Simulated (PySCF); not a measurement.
C₂H₆AlF, charge +1, doublet, geometry from GFN2-xTB (such geometries of metal compounds can be far from the true shape) (a state made from the parent by changing its charge; the spin is typed, not shown lowest).

Input for PySCF:
```python
from pyscf import gto, scf, dft

mol = gto.Mole()
mol.atom = '''
    Al   -0.067417    0.043178   -0.064645
    C     1.854826   -0.187101   -0.676458
    H     2.105596   -1.249915   -0.638556
    H     2.501818    0.391608   -0.012752
    H     1.873977    0.200062   -1.702762
    C    -0.670872   -0.547591    1.781208
    H    -1.394086   -1.356043    1.630716
    H    -1.163713    0.320572    2.232726
    H     0.197162   -0.876264    2.355430
    F    -1.149785    0.712979   -1.072547
'''
mol.basis = 'def2-svp'
mol.charge = 1
mol.spin = 1
mol.verbose = 4
mol.build()

mf = dft.UKS(mol)
mf.xc = 'tpss'
mf.kernel()
```

Task: What does this run give for the number of basis functions, Mulliken (on the basis functions themselves) charges in atom order?

Result: 
```yaml
number_of_basis_functions: 90
Mulliken (on the basis functions themselves) charges in atom order: Al1 0.93, C2 -0.29, H3 0.15, H4 0.15, H5 0.16, C6 -0.29, H7 0.16, H8 0.16, H9 0.15, F10 -0.27
```

These values belong to the state on which the SCF converged, which isn't shown to be the lowest.

Task: Roughly what does it cost on one core?

Result: about 27 core-seconds (a rough figure).
